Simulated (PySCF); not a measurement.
Choosing a molecule for a target property.

Species are written as SMILES; each is one conformer at its optimised geometry, gas phase, non-relativistic unless stated. Electronic properties by PySCF.

The conformers computed, where there is a choice (atom-mapped SMILES and torsion angles):
- `[CH3:1][O:2][C:3](=[O:4])/[CH:5]=[CH:6]/[CH:7]([F:8])[F:9]`: C1–O2–C3–O4 0°, O2–C3–C5–C6 175°, C5–C6–C7–F8 7°
- `[O:1]=[P@@H:2]1[CH2:3][C@@H:4]1[c:5]1[cH:6][cH:7][cH:8][cH:9][cH:10]1`: C3–C4–C5–C6 -39°
- `[CH3:1][O:2][C:3](=[O:4])[c:5]1[n:6][cH:7][n:8]([SiH3:9])[n:10]1`: C1–O2–C3–O4 0°, O2–C3–C5–N6 0°
- `[CH3:1][N:2]([CH3:3])[P:4]1(=[N:5][SiH3:6])[CH:7]=[CH:8]1`: C1–N2–P4–N5 -20°
- `[OH:1][C:2]([C:3]([F:4])([F:5])[F:6])([C:7]([F:8])([F:9])[F:10])[C:11]([F:12])([F:13])[F:14]`: O1–C2–C3–F4 178°, O1–C2–C7–F8 -176°, O1–C2–C11–F12 -179°, H–O1–C2–C3 -61°
- `[F:1][CH:2]([F:3])[O:4][C@@H:5]1[O:6][C@@H:7]1[CH:8]1[CH2:9][CH2:10]1`: F1–C2–O4–C5 164°, C2–O4–C5–O6 -64°, O6–C7–C8–C9 179°

**Question.** Wanted: HOMO–LUMO gap between 6.5 eV and 6.7 eV (PBE0/pcSseg-1) and smallest rotational constant below 0.7 GHz (GFN2-xTB), at GFN2-xTB geometries. Which candidate meets both?
A. `CN(C)P1(=N[SiH3])C=C1`
B. `O=[P@@H]1C[C@@H]1c1ccccc1`
C. `COC(=O)/C=C/C(F)F`
D. `COC(=O)C1=NN([SiH3])C=N1`

**Answer.** C. Computed values:
```
                  species  HOMO–LUMO gap  smallest rotational constant
    CN(C)P1(=N[SiH3])C=C1        5.80 eV                     0.778 GHz
O=[P@@H]1C[C@@H]1c1ccccc1        6.35 eV                     0.642 GHz
        COC(=O)/C=C/C(F)F        6.58 eV                     0.586 GHz
 COC(=O)C1=NN([SiH3])C=N1        6.87 eV                     0.495 GHz
```

**Question.** Wanted: dipole moment below 2 D (PBE0/pcSseg-1) and HOMO energy below -9 eV (PBE0/pcSseg-1), at GFN2-xTB geometries. Which candidate meets both?
A. `COC(=O)/C=C/C(F)F`
B. `FC(F)(F)C(C(F)(F)F)(O)C(F)(F)F`
C. `P1(N(C)C)(C=C1)=N[SiH3]`
D. `FC(F)O[C@@H]1O[C@@H]1C1CC1`
E. `c1ccc(cc1)[C@@H]1[P@H](=O)C1`

**Answer.** B. Computed values:
```
                       species  dipole moment  HOMO energy
FC(F)(F)C(C(F)(F)F)(O)C(F)(F)F         1.66 D    -10.03 eV
             COC(=O)/C=C/C(F)F         2.08 D     -8.38 eV
    FC(F)O[C@@H]1O[C@@H]1C1CC1         2.75 D     -8.12 eV
  c1ccc(cc1)[C@@H]1[P@H](=O)C1         3.58 D     -6.78 eV
       P1(N(C)C)(C=C1)=N[SiH3]         4.01 D     -6.62 eV
```

Timing: 6 timed runs behind this (PBE0/pcSseg-1 NMR shielding; inputs of 15 to 19 atoms) took 38 s to 2 min of wall time each (median 43 s), on one thread of Arm Neoverse V1 or Intel Xeon at 2.7 GHz (where recorded). Some hosts were shared, so the times are rough.
